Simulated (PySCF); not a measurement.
**Spin-rotation constants: `CO[C@@H]1C[C@H](C)[C@@H]1C`, C7H14O**

Geometry:
```tsv
atom	x (Å)	y (Å)	z (Å)
C1	2.997	0.160	0.389
O2	1.791	-0.549	0.502
C3	0.830	-0.156	-0.440
C4	0.101	1.184	-0.208
C5	-1.236	0.473	-0.483
C6	-2.400	0.803	0.433
C7	-0.523	-0.895	-0.334
C8	-0.720	-1.616	0.988
H9	3.442	0.029	-0.606
H10	2.855	1.232	0.569
H11	3.668	-0.247	1.143
H12	1.255	-0.215	-1.454
H13	0.365	2.009	-0.867
H14	0.188	1.503	0.829
H15	-1.545	0.623	-1.520
H16	-2.120	0.699	1.477
H17	-3.241	0.142	0.231
H18	-2.722	1.829	0.264
H19	-0.714	-1.591	-1.154
H20	-0.478	-0.966	1.822
H21	-0.057	-2.476	1.033
H22	-1.748	-1.958	1.084
```

Computed with GIAO HF/pcSseg-1 magnetisability, rotational g tensor and spin-rotation constants, non-relativistic, gas phase in PySCF. Geometry: GFN2-xTB.

Give the nuclear spin-rotation constants along the inertial axes (H = +C I·J) beside the isotropic shieldings.

Rotational constants 3.6387, 1.3949, 1.1671 GHz. A star marks the isotopologue with that one atom substituted, in its own axes.
| atom | isotope | Caa (kHz) | Cbb (kHz) | Ccc (kHz) | mean (kHz) | σ (ppm) |
| --- | --- | --- | --- | --- | --- | --- |
| H9 | 1H | -0.300 | -0.149 | 0.019 | -0.143 | 29.3 |
| H10 | 1H | -0.358 | 0.003 | -0.085 | -0.146 | 29.1 |
| H11 | 1H | -0.151 | -0.084 | -0.068 | -0.101 | 28.6 |
| H12 | 1H | -0.278 | -0.140 | 0.020 | -0.133 | 28.7 |
| H13 | 1H | -0.392 | 0.036 | -0.118 | -0.158 | 30.0 |
| H14 | 1H | -0.415 | -0.172 | 0.047 | -0.180 | 30.7 |
| H15 | 1H | -0.325 | -0.122 | -0.013 | -0.153 | 30.4 |
| H16 | 1H | -0.364 | -0.138 | -0.006 | -0.169 | 31.2 |
| H17 | 1H | -0.155 | -0.092 | -0.112 | -0.120 | 31.2 |
| H18 | 1H | -0.332 | -0.001 | -0.129 | -0.154 | 31.1 |
| H19 | 1H | -0.375 | -0.125 | 0.017 | -0.161 | 29.9 |
| H20 | 1H | -0.411 | -0.127 | 0.007 | -0.177 | 31.0 |
| H21 | 1H | -0.198 | -0.052 | -0.122 | -0.124 | 30.9 |
| H22 | 1H | -0.019 | -0.120 | -0.133 | -0.091 | 31.4 |
| C1 | 13C* | 0.553 | 0.265 | 0.231 | 0.350 | 141.3 |
| O2 | 17O* | -0.274 | -0.065 | -0.061 | -0.133 | 326.0 |
| C3 | 13C* | 0.758 | 0.295 | 0.225 | 0.426 | 127.0 |
| C4 | 13C* | 0.470 | 0.258 | 0.178 | 0.302 | 159.6 |
| C5 | 13C* | 0.590 | 0.167 | 0.150 | 0.303 | 171.6 |
| C6 | 13C* | 0.438 | 0.195 | 0.150 | 0.261 | 176.0 |
| C7 | 13C* | 0.469 | 0.243 | 0.195 | 0.302 | 158.9 |
| C8 | 13C* | 0.407 | 0.180 | 0.142 | 0.243 | 182.0 |

For the geometry as given, no vibrational averaging.

How do the rotational constants and the g tensor change when H9, H10, H11, H12, H13, H14, H15, H16, H17, H18, H19, H20, H21, H22 are replaced by deuterium?

Constants 2.7786, 1.1439, 0.9627 GHz; g 0.0004, -0.0009, -0.0041, against 0.0006, -0.0011, -0.0050 before.

Time and hardware: a run of the PySCF calculation behind this (22 atoms in its input) took 31 s (wall time) on one thread of Arm Neoverse V1, with a peak memory of 0.99 GiB. The host was shared with other jobs.
